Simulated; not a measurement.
`[OH][Ga]([OH])[O][SiH3]` + `BrB1CC1Br` → `[OH][Ga]([Br])[O][SiH3]` + `OB1CC1Br`  (redistribution)

Calculated with an electronic-structure code (gas phase, PBE0-D4/def2-TZVP geometries, no zero-point term in ΔE). CBS: MP2 limit from def2 TZ/QZ plus the TZ coupled-cluster correction, frozen cores. DFT in def2-TZVPP. B3LYP here is the variant with VWN-RPA as its local correlation; programs differ in this. For Br, Ga outer-core shells are correlated without core-valence functions, which leaves a few kJ/mol of doubt a bond. Scalar relativity is left out up to krypton. Each species was taken in one conformer, which may not be the lowest.

CCSD(T)/CBS gives -113.6 kJ/mol.

Q: Another level gave -123.6 kJ/mol. Which?
A. HF/def2-TZVPP
B. CCSD/def2-TZVPP
C. B3LYP-D4/def2-TZVPP
D. MP2/def2-TZVPP

A: C. B3LYP-D4 -123.6, CCSD/def2-TZVPP -116.1, HF/def2-TZVPP -135.4, MP2/def2-TZVPP -109.0 kJ/mol.

Largest T1 diagnostic among the species: 0.014.

From PBE to PBE0 (25 % exact exchange), in def2-TZVPP and without D4, ΔE moves by −4.9 kJ/mol. In def2-TZVPP, CCSD(T) changes the Hartree–Fock value by +21.7 kJ/mol (the triples alone add +2.4 kJ/mol) and MP2 changes it by +26.5 kJ/mol.

CCSD(T)/CBS has its own doubt, a few kJ/mol and more with outer-core shells, so smaller differences from it don't rank the levels.

Wall-clock times of runs on species here (8 to 10 atoms): PBE0-D4/def2-TZVPP single point (4 runs), 2 to 8.5 s each on 2 to 4 threads; PBE0-D4/def2-TZVP vibrational analysis (2 runs), 56 to 92 s each on 2 to 4 threads, plus one NVIDIA H100 GPU for one of the runs. They ran on AMD EPYC 7R13 or Arm Neoverse V2 (where recorded). Some hosts and some GPUs were shared with other jobs. The program was a development build.
